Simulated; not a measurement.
**Nudged elastic band run: Si16C**

Input:

```yaml
crystal:
  lattice:
    - [0.0, 5.43, 5.43]
    - [5.43, 0.0, 5.43]
    - [5.43, 5.43, 0.0]
  atoms:
    - { symbol: Si, position: [-0.0032459, -0.03715808, 0.00511156] }
    - { symbol: Si, position: [0.04943092, 0.14772995, 0.13529122] }
    - { symbol: Si, position: [-0.0166037, 0.01700658, 0.49944472] }
    - { symbol: Si, position: [0.12134707, 0.11934442, 0.63184519] }
    - { symbol: Si, position: [0.01468638, 0.55908816, -0.06960888] }
    - { symbol: Si, position: [0.17085802, 0.59230832, 0.09978871] }
    - { symbol: Si, position: [0.01384263, 0.49369293, 0.47583193] }
    - { symbol: Si, position: [0.13769145, 0.6511702, 0.568036] }
    - { symbol: Si, position: [0.4564717, -0.00304515, 0.02312885] }
    - { symbol: Si, position: [0.61978562, 0.09095047, 0.13746663] }
    - { symbol: Si, position: [0.4960161, -0.0079178, 0.50981595] }
    - { symbol: Si, position: [0.60974549, 0.11340013, 0.64941065] }
    - { symbol: Si, position: [0.57904358, 0.45203408, 0.000301] }
    - { symbol: Si, position: [0.59267775, 0.61362244, 0.17901687] }
    - { symbol: Si, position: [0.49485567, 0.48718945, 0.54140404] }
    - { symbol: Si, position: [0.63919546, 0.61900737, 0.63435218] }
    - { symbol: C, position: [0.83397598, 0.40854741, 0.05110868] }
magnetization:
  spin_polarized: true
basis:
  ecutwfc: 420.0
kpoints:
  mp_grid: { grid: [2, 2, 2] }
hamiltonian:
  xc: pbe
  pseudopotentials: { kind: paw, paw: { folder: soft_1 } }
scf:
  occupations: { method: gaussian, width: 0.05 }
  lower_state_search: "off"
neb:
  images: 5
  f_tol: 0.05
  initial_path: idpp
  max_iterations: 80
  final_atoms:
    - { symbol: Si, position: [-0.00085832, 0.00015866, 0.01704857] }
    - { symbol: Si, position: [0.14883081, 0.12755784, 0.11364999] }
    - { symbol: Si, position: [0.04132953, -0.02364698, 0.48740041] }
    - { symbol: Si, position: [0.06834301, 0.1429624, 0.65108266] }
    - { symbol: Si, position: [0.00933246, 0.50219393, -0.00769577] }
    - { symbol: Si, position: [0.13152168, 0.62752099, 0.11941753] }
    - { symbol: Si, position: [-0.0241702, 0.5164637, 0.49368034] }
    - { symbol: Si, position: [0.13387224, 0.60737896, 0.6193014] }
    - { symbol: Si, position: [0.52267166, 0.02361924, -0.00273065] }
    - { symbol: Si, position: [0.63500013, 0.16766217, 0.14799161] }
    - { symbol: Si, position: [0.43082724, -0.00378354, 0.55766219] }
    - { symbol: Si, position: [0.67900817, 0.11442223, 0.61436101] }
    - { symbol: Si, position: [0.50465029, 0.53523626, -0.03701268] }
    - { symbol: Si, position: [0.63694979, 0.65206153, 0.09082199] }
    - { symbol: Si, position: [0.49977588, 0.46876775, 0.45207925] }
    - { symbol: Si, position: [0.59990568, 0.63677881, 0.59236043] }
    - { symbol: C, position: [0.55151704, 0.20684321, 0.40877267] }
  order_check: true
```

Launched with:

```bash
$ dft run input.yaml --threads 2 --pin off --max-ram 5120MiB --backend cpu --events-out ev --progress --plain --runs-dir out
```

Output, in part (warnings, iteration lines):

```
NEB end point (image 0): max|allowed force component| = 1.922e-2 eV/Å (the criterion of neb.relax_end_points is 1.000e-2)
NEB end point (image 6): max|allowed force component| = 1.305e-2 eV/Å (the criterion of neb.relax_end_points is 1.000e-2)
NEB iter   1: max|band force component| = 2.711e0 eV/Å  barrier→ = 2.5096 eV  barrier← = 2.5097 eV  Δτ_max = 0.2000 Å  (64 SCF iters)
NEB iter   2: max|band force component| = 1.405e0 eV/Å  barrier→ = 1.4188 eV  barrier← = 1.4189 eV  Δτ_max = 0.1990 Å  (42 SCF iters)
NEB iter   3: max|band force component| = 2.460e0 eV/Å  barrier→ = 1.2274 eV  barrier← = 1.2275 eV  Δτ_max = 0.0977 Å  (41 SCF iters)
NEB iter   4: max|band force component| = 5.460e-1 eV/Å  barrier→ = 1.2164 eV  barrier← = 1.2164 eV  Δτ_max = 0.1477 Å  (36 SCF iters)
NEB iter   5: max|band force component| = 6.930e-1 eV/Å  barrier→ = 1.2296 eV  barrier← = 1.2297 eV  Δτ_max = 0.0743 Å  (35 SCF iters)
NEB iter   6: max|band force component| = 9.274e-1 eV/Å  barrier→ = 1.2080 eV  barrier← = 1.2081 eV  Δτ_max = 0.1492 Å  (35 SCF iters)
NEB iter   7: max|band force component| = 8.263e-1 eV/Å  barrier→ = 1.1913 eV  barrier← = 1.1914 eV  Δτ_max = 0.1486 Å  (35 SCF iters)
NEB iter   8: max|band force component| = 6.655e-1 eV/Å  barrier→ = 1.1116 eV  barrier← = 1.1116 eV  Δτ_max = 0.0747 Å  (37 SCF iters)
[... lines left out ...]
NEB iter  80: max|band force component| = 1.082e0 eV/Å  barrier→ = 0.3087 eV  barrier← = 0.3088 eV  CI = image 3  Δτ_max = 0.1040 Å  (39 SCF iters)
Error: NEB band did not converge after 80 iterations: max|band force component| = 1.08e0 eV/Å (threshold 5.0e-2); raise `neb.max_iterations` in a new run, which can start from the last band evaluated (`neb.initial_path`, with `crystal.atoms` and `neb.final_atoms` set to its first and last images), …
```

The run ended unconverged. The band didn't meet its force threshold, so its energies are provisional: the largest band force was still 1.08 eV/Å, and over the last iterations the top moved between 0.28 and 0.31 eV. Neighbouring images lie up to 2.1 Å apart, so the band is torn or far too coarse. Limits of this set-up: coarse k mesh, a small cell, in which the defect meets its images.

Final band (atoms are numbered from 1 in the order of the input):

| image | path coordinate (Å) | energy (eV) | Si2–C17 (Å) | Si5–C17 (Å) | Si13–C17 (Å) |
| --- | --- | --- | --- | --- | --- |
| 0 | 0.00 | 0.00 | 1.90 | 1.84 | 2.02 |
| 1 | 2.00 | 0.14 | 2.71 | 1.86 | 3.12 |
| 2 | 4.00 | 0.03 | 3.52 | 1.87 | 3.73 |
| 3 | 6.05 | 0.31 | 3.40 | 2.39 | 3.41 |
| 4 | 8.10 | 0.19 | 4.28 | 3.84 | 3.25 |
| 5 | 10.07 | 0.22 | 3.76 | 4.09 | 3.61 |
| 6 | 11.98 | 0.00 | 3.84 | 4.15 | 3.15 |

Run time: 9.1 min on 2 threads of AMD EPYC 9R45 96-Core Processor (Zen 5), on a shared host, peak memory 1.4 GiB.
